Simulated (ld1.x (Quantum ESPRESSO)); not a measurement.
silicon (Si): TM pseudisation with PBEsol, scalar-relativistic reference atom.

Input for ld1.x (Quantum ESPRESSO) 7.5:

```
&input
   title='Si', zed=14., rel=1, dft='PBESOL', iswitch=3,
   config='[Ne] 3s2 3p0.5',
   nld=2, rlderiv=2.25, eminld=-4.0, emaxld=5.0, deld=0.02
 /
 &inputp
   pseudotype=2, tm=.true., lloc=-1, rcloc=1.95,
   nlcc=.true.,
   file_pseudopw='Si.UPF', file_wfcaegen='ae.wfc', file_wfcncgen='nc.wfc', file_beta='beta', file_chi='chi'
 /
2
3S  1  0   2.00   0.00  1.20  1.20  0.0
3P  2  1   0.50   0.00  2.05  2.05  0.0
 &test
   configts(1)='3s2 3p0.5'
 /
```

Command:

```bash
ld1.x < Si.in > Si.out
```

The program printed (shortened: banner, matrices, multipoles, cross overlaps and the repeated all-electron block are left out):

```
Program LD1 v.7.5
     --------------------------- All-electron run ----------------------------

     Si
     scalar relativistic calculation

     atomic number is 14.00
     dft =PBESOL   lsd =0 sic =0 latt =0  beta=0.20 tr2=1.0E-14
     Exchange-correlation= PBESOL
                           (   1   4  10   8   0   0   0)
     mesh =1141 r(mesh) = 100.57892 a.u. xmin = -7.00 dx = 0.01250
     1 Ry =  13.60569312 eV, c = 137.03599908

     n l     nl                  e(Ry)          e(Ha)          e(eV)
     1 0     1S 1( 2.00)      -132.1373       -66.0687     -1797.8199
     2 0     2S 1( 2.00)       -11.3376        -5.6688      -154.2565
     2 1     2P 1( 6.00)        -8.1276        -4.0638      -110.5815
     3 0     3S 1( 2.00)        -1.7353        -0.8676       -23.6096
     3 1     3P 1( 0.50)        -1.1702        -0.5851       -15.9208

     final scf error:  6.3E-15 reached in  25 iterations

     Etot =    -577.525678 Ry,    -288.762839 Ha,   -7857.637145 eV

     Ekin =     578.887284 Ry,     289.443642 Ha,    7876.162742 eV
     Encl =   -1366.711200 Ry,    -683.355600 Ha,  -18595.053171 eV
     Eh   =     249.753656 Ry,     124.876828 Ha,    3398.071604 eV
     Exc  =     -39.455419 Ry,     -19.727709 Ha,    -536.818319 eV

     normalization and overlap integrals

     s(1S/1S) =  1.000000  <r> =   0.1114  <r2> =    0.0167  r(max) =   0.0723
     s(2S/2S) =  1.000000  <r> =   0.5683  <r2> =    0.3860  r(max) =   0.4543
     s(2P/2P) =  1.000000  <r> =   0.5371  <r2> =    0.3641  r(max) =   0.3861
     s(3S/3S) =  1.000000  <r> =   2.0046  <r2> =    4.6154  r(max) =   1.7306
     s(3P/3P) =  1.000000  <r> =   2.3324  <r2> =    6.3267  r(max) =   1.9610

     ------------------------ End of All-electron run ------------------------

     --------------------- Generating NC pseudopotential ---------------------

      Generating local potential from pseudized AE potential:
      Matching radius rcloc =   1.9500

      Local pseudo, rcloc= 1.937 Estimated cut-off energy=     6.10 Ry

      Computing core charge for nlcc:

       r > 1.13 : true rho core
       r < 1.13 : rho core = a sin(br)/r    a=   2.79  b=   2.40

      Integrated core pseudo-charge :   1.67

      Wfc   3S  rcut= 1.204  Using Troullier-Martins method

      Wfc   3P  rcut= 2.036  Using Troullier-Martins method

     ------------------- End of pseudopotential generation -------------------

     Computing logarithmic derivative in   2.23605
     Computing logarithmic derivative in   2.23605
     Computing the partial wave expansion
     R is outside the sphere for l=    0 j= 0.00
     R is outside the sphere for l=    1 j= 0.00

     ---------------------- Testing the pseudopotential ----------------------

     Si
     scalar relativistic calculation

     atomic number is 14.00   valence charge is  4.00
     dft =PBESOL   lsd =0 sic =0 latt =0  beta=0.20 tr2=1.0E-14
     mesh =1141 r(mesh) = 100.57892 xmin = -7.00 dx = 0.01250

     n l     nl             e AE (Ry)        e PS (Ry)    De AE-PS (Ry)
     1 0     3S   1( 2.00)       -1.73528       -1.73527       -0.00001
     2 1     3P   1( 0.50)       -1.17016       -1.17016        0.00000

     eps = 7.8E-15  iter =  4

     Etot =    -577.525678 Ry,    -288.762839 Ha,   -7857.637145 eV
     Etotps =    -8.148067 Ry,      -4.074034 Ha,    -110.860100 eV

     Ekin =       1.938284 Ry,       0.969142 Ha,      26.371696 eV
     Encl =     -10.650376 Ry,      -5.325188 Ha,    -144.905748 eV
     Ehrt =       2.714407 Ry,       1.357204 Ha,      36.931394 eV
     Ecxc =      -3.145425 Ry,      -1.572713 Ha,     -42.795690 eV
     (Ecc =      -1.696379 Ry,      -0.848190 Ha,     -23.080417 eV)
     Epseu=       0.995043 Ry,       0.497521 Ha,      13.538247 eV

     ---------------------- End of pseudopotential test ----------------------
```

Generation and configuration tests took about 0.71 s on one core of a shared server CPU.
